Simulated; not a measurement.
The numbers below are computed, except where a source is named.
Species: Ce2+. Configuration: [Kr] 4d10 4f2 5s1 5p6 5d1 (not the ground configuration).

Level of theory: scalar-relativistic Kohn-Sham, PBEsol, spin-polarised, spherical densities, point nucleus; open shells are filled with parallel spins first (spin-orbit coupling, left out, can overturn this in heavy ions) (a radial shooting solver on a logarithmic mesh with Libxc functionals).

Energy parts (eV):
part                      energy
total                 -240962.84
kinetic                255386.58
electron-nucleus      -583254.56
Hartree                 92504.10
exchange-correlation    -5598.96

Orbitals (lengths in bohr, moments of r in powers of bohr):
1s up: occ. 1; eigenvalue (eV) -40263.61; <r^2> 0.0008212
1s down: occ. 1; eigenvalue (eV) -40263.52; <r^2> 0.0008212
2s up: occ. 1; eigenvalue (eV) -6455.141; <r^2> 0.01307
2s down: occ. 1; eigenvalue (eV) -6455.045; <r^2> 0.01307
2p up: occ. 3; eigenvalue (eV) -5783.095; <r^2> 0.01042
2p down: occ. 3; eigenvalue (eV) -5783.007; <r^2> 0.01042
3s up: occ. 1; eigenvalue (eV) -1396.517; <r^2> 0.08880
3s down: occ. 1; eigenvalue (eV) -1395.954; <r^2> 0.08875
3p up: occ. 3; eigenvalue (eV) -1182.804; <r^2> 0.08881
3p down: occ. 3; eigenvalue (eV) -1182.239; <r^2> 0.08875
3d up: occ. 5; eigenvalue (eV) -879.0836; <r^2> 0.07584
3d down: occ. 5; eigenvalue (eV) -878.6159; <r^2> 0.07577
4s up: occ. 1; eigenvalue (eV) -290.4243; <r^2> 0.4606
4s down: occ. 1; eigenvalue (eV) -288.8601; <r^2> 0.4600
4p up: occ. 3; eigenvalue (eV) -220.8445; <r^2> 0.5215
4p down: occ. 3; eigenvalue (eV) -219.2418; <r^2> 0.5204
4d up: occ. 5; eigenvalue (eV) -120.8049; <r^2> 0.6521
4d down: occ. 5; eigenvalue (eV) -119.0901; <r^2> 0.6493
4f up: occ. 2; eigenvalue (eV) -16.9270; <r^2> 1.742
4f down: occ. 0; eigenvalue (eV) -14.9566; <r^2> 1.785
5s up: occ. 1; eigenvalue (eV) -53.6522; <r^2> 2.605
5s down: occ. 0; eigenvalue (eV) -51.3570; <r^2> 2.632
5p up: occ. 3; eigenvalue (eV) -36.3836; <r^2> 3.478
5p down: occ. 3; eigenvalue (eV) -34.2823; <r^2> 3.550
5d up: occ. 1; eigenvalue (eV) -15.3857; <r^2> 7.295
5d down: occ. 0; eigenvalue (eV) -13.8645; <r^2> 7.765
6s up: occ. 0; eigenvalue (eV) -13.9778; <r^2> 14.90
6s down: occ. 0; eigenvalue (eV) -12.9730; <r^2> 15.34
6p up: occ. 0; eigenvalue (eV) -10.1690; <r^2> 21.75

The highest occupied level is 5d up at -15.386 eV. The configuration is held as typed, so some empty levels lie below it. Summed over all electrons, <r^2> = 46.58 bohr^2, which gives a Langevin (diamagnetic) susceptibility term of -36.9 x 10^-6 cm^3/mol. The density falls to 0.001 e/bohr^3 at r = 3.90 bohr. Spin moment in Bohr magnetons: 4.

Run time: the calculation behind this took 0.28 s of wall time on one thread (processor not recorded).
